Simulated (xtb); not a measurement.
Intended: GeI4 (SMILES [I][Ge]([I])([I])[I]), singlet, at a GFN2-xTB geometry, GFN2-xTB with ALPB(water) (xtb).

Here is a job for xtb.
```
$ xtb mol.xyz --gfn 2 --chrg 0 --uhf 0 --alpb water --json

# file mol.xyz
5

I    -0.93737717    2.25630829   -0.76722226
Ge   -0.00000000   -0.00000000    0.00000000
I    -1,74843862   -1.82920992   -0.39393718
I     0.56773246    0.11521228    2.49452181
I     2.11808334   -0.54231065   -1.33336237
```

What the program printed (banner, timings and long lists left out):

```
   ID    Z sym.   atoms
    1   53 I      1, 3-5
    2   32 Ge     2

           -------------------------------------------------
          |                Calculation Setup                |
           -------------------------------------------------

           -------------------------------------------------
          |                 G F N 2 - x T B                 |
           -------------------------------------------------

      * Solvation model:               ALPB
        Solvent                        water
        Parameter file                 internal GFN2-xTB/ALPB
        Dielectric constant                8.0200E+01
        Reference state                gsolv [1 M gas/solution]
        Free energy shift                  1.0808E-03 Eh       6.7819E-01 kcal/mol
        Temperature                        2.9815E+02 K
        Density                            1.0000E+00 kg/L
        Solvent mass                       1.8000E+01 g/mol
        Interaction kernel             P16
        Born radius scaling (c1)           1.4744E+00
        Born radii integrator          GBOBC
        Born offset                        0.0000E+00 a0       0.0000E+00 AA
        H-bond correction              true
        Ion screening                  false
        Surface tension                    1.0000E-05 Eh       1.5569E+01 dyn/cm
        Grid points                               230 per atom

          ...................................................
          :                      SETUP                      :
          :.................................................:
          :  # basis functions                  50          :
          :  # atomic orbitals                  45          :
          :  # shells                           15          :
          :  # electrons                        32          :
          :  max. iterations                   250          :
          :  Hamiltonian                  GFN2-xTB          :
          :  restarted?                      false          :
          :  GBSA solvation                   true          :
          :  PC potential                    false          :
          :  electronic temp.          300.0000000     K    :
          :  accuracy                    1.0000000          :
          :  -> integral cutoff          0.2500000E+02      :
          :  -> integral neglect         0.1000000E-07      :
          :  -> SCF convergence          0.1000000E-05 Eh   :
[...]
         :: total energy             -17.297544354720 Eh    ::
[...]
        45                          3.6278570              98.7190
      -------------------------------------------------------------
                  HL-Gap            0.1137731 Eh            3.0959 eV
             Fermi-level           -0.3979175 Eh          -10.8279 eV

     #   Z          covCN         q      C6AA      α(0)
     1  53 I        0.958    -0.103   379.460    33.627
     2  32 Ge       3.511     0.299   167.675    23.354
     3  53 I        1.620     0.064   367.266    33.082
     4  53 I        1.100    -0.122   380.991    33.695
     5  53 I        1.432    -0.138   382.233    33.750

 Mol. C6AA /au·bohr⁶  :       8215.878460
 Mol. C8AA /au·bohr⁸  :     754920.894039
 Mol. α(0) /au        :        157.507709

Wiberg/Mayer (AO) data.
largest (>0.10) Wiberg bond orders for each atom

 ---------------------------------------------------------------------------
     #   Z sym  total        # sym  WBO       # sym  WBO       # sym  WBO
 ---------------------------------------------------------------------------
     1  53 I    1.247 --     2 Ge   0.936     4 I    0.109     3 I    0.108
     2  32 Ge   4.071 --     3 I    1.287     1 I    0.936     4 I    0.932
                             5 I    0.916
     3  53 I    1.571 --     2 Ge   1.287     1 I    0.108
     4  53 I    1.214 --     2 Ge   0.932     1 I    0.109
     5  53 I    1.176 --     2 Ge   0.916
 ---------------------------------------------------------------------------

Topologies differ in total number of bonds
Writing topology from bond orders to xtbtopo.mol

molecular dipole:
                 x           y           z       tot (Debye)
 q only:       -0.625      -0.544      -0.126
   full:       -0.931       0.233       0.079       2.448
molecular quadrupole (traceless):
                xx          xy          yy          xz          yz          zz
 q only:        0.060       2.601       1.864       0.907       0.475      -1.924
  q+dip:        0.241       0.543       0.445       2.636      -1.459      -0.686
   full:        0.360       0.663       0.395       2.598      -1.451      -0.755

           -------------------------------------------------
          | TOTAL ENERGY              -17.297544354720 Eh   |
          | GRADIENT NORM               0.469389229315 Eh/α |
          | HOMO-LUMO GAP               3.095923808334 eV   |
           -------------------------------------------------

normal termination of xtb
```

Q: Find the mistake and give the fix.

A: A coordinate of atom 3 has a decimal comma. The run ends without an error, but with the wrong result: -17.29754 Eh against -17.39332 Eh for the correct input (60.10 kcal/mol). Signs: gap 3.10 eV in place of 2.67 eV; gradient norm 0.469 Eh/bohr in place of 0.000 Eh/bohr. Mend: use a decimal point.
```diff
-I    -1,74843862   -1.82920992   -0.39393718
+I     -1.74843862    -1.82920992    -0.39393718
```
